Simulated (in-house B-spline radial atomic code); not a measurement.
Spin-orbit splittings of orbital energies (j = l + 1/2 less j = l - 1/2) and ratios of mean radii (lower j over upper j) along the 66-electron series, configuration [Kr] 4d10 4f14 5s2 5p4. Computed with a B-spline radial code for spherical atoms: Dirac-Hartree-Fock, average of the configuration, finite nuclei.

For ions that NIST doesn't list, the configuration is carried over from the isoelectronic series.

| ion | Z | splitting of 5p (eV) | radius ratio of 5p | splitting of 4f (eV) | radius ratio of 4f | splitting of 4p (eV) | radius ratio of 4p |
| --- | --- | --- | --- | --- | --- | --- | --- |
| Am29+ | 95 | 86.263 | 0.91782 | 14.306 | 0.98518 | 287.91 | 0.8966 |
| Cm30+ | 96 | 92.858 | 0.91604 | 15.279 | 0.98493 | 306.14 | 0.89423 |
| Bk31+ | 97 | 99.85 | 0.91422 | 16.299 | 0.98468 | 325.38 | 0.8918 |
| Cf32+ | 98 | 107.26 | 0.91234 | 17.367 | 0.98442 | 345.67 | 0.88931 |
| Es33+ | 99 | 115.11 | 0.9104 | 18.485 | 0.98415 | 367.09 | 0.88675 |
| Fm34+ | 100 | 123.43 | 0.9084 | 19.655 | 0.98387 | 389.68 | 0.88413 |
| Md35+ | 101 | 132.24 | 0.90633 | 20.876 | 0.98359 | 413.51 | 0.88145 |
| No36+ | 102 | ? | ? | ? | ? | ? | ? |
| Lr37+ | 103 | 151.44 | 0.90202 | 23.484 | 0.98301 | 465.16 | 0.87586 |
| Rf38+ | 104 | 161.89 | 0.89977 | 24.874 | 0.98271 | 493.13 | 0.87295 |
| Db39+ | 105 | 172.95 | 0.89744 | 26.322 | 0.98241 | 522.64 | 0.86997 |
| Sg40+ | 106 | 184.66 | 0.89505 | 27.83 | 0.9821 | 553.76 | 0.86691 |
| Bh41+ | 107 | 197.04 | 0.89258 | 29.4 | 0.98179 | 586.6 | 0.86376 |
| Hs42+ | 108 | 210.15 | 0.89004 | 31.034 | 0.98147 | 621.26 | 0.86052 |
| Mt43+ | 109 | 224 | 0.88743 | 32.733 | 0.98115 | 657.79 | 0.8572 |
| Ds44+ | 110 | 238.66 | 0.88473 | 34.499 | 0.98082 | 696.36 | 0.85379 |
| Rg45+ | 111 | ? | ? | ? | ? | ? | ? |
| Cn46+ | 112 | 270.6 | 0.87908 | 38.237 | 0.98015 | 780.09 | 0.84666 |
| Fl48+ | 114 | 306.37 | 0.87307 | 42.261 | 0.97946 | 873.46 | 0.83912 |
| Mc49+ | 115 | 325.85 | 0.86992 | 44.385 | 0.97911 | 924.16 | 0.83517 |
| Lv50+ | 116 | 346.46 | 0.86667 | 46.586 | 0.97875 | 977.73 | 0.83111 |
| Ts51+ | 117 | ? | ? | ? | ? | ? | ? |
| Og52+ | 118 | 391.45 | 0.85984 | 51.223 | 0.97803 | 1094.34 | 0.82262 |

Q: Fill in the row of No36+.

A: splitting of 5p (eV): 141.57; radius ratio of 5p: 0.90421; splitting of 4f (eV): 22.153; radius ratio of 4f: 0.9833; splitting of 4p (eV): 438.65; radius ratio of 4p: 0.87869.

Q: Fill in the row of Rg45+.

A: splitting of 5p (eV): 254.18; radius ratio of 5p: 0.88195; splitting of 4f (eV): 36.333; radius ratio of 4f: 0.98049; splitting of 4p (eV): 737.09; radius ratio of 4p: 0.85027.

Q: Fill in the row of Ts51+.

A: splitting of 5p (eV): 368.31; radius ratio of 5p: 0.86331; splitting of 4f (eV): 48.865; radius ratio of 4f: 0.9784; splitting of 4p (eV): 1034.4; radius ratio of 4p: 0.82693.

Q: With what power of Z does the column «splitting of 5p (eV)» change over this range?

A: A fit of the logarithm of its size against log Z from Z = 95 to 118 has slope 6.95. An unscreened hydrogenic electron would give 4 at low Z; screening and relativity both raise the apparent power.

Run times: 23 timed runs behind this needed 0.66 to 1.7 s of wall time each (median 1.1 s), on one thread (processor not recorded).
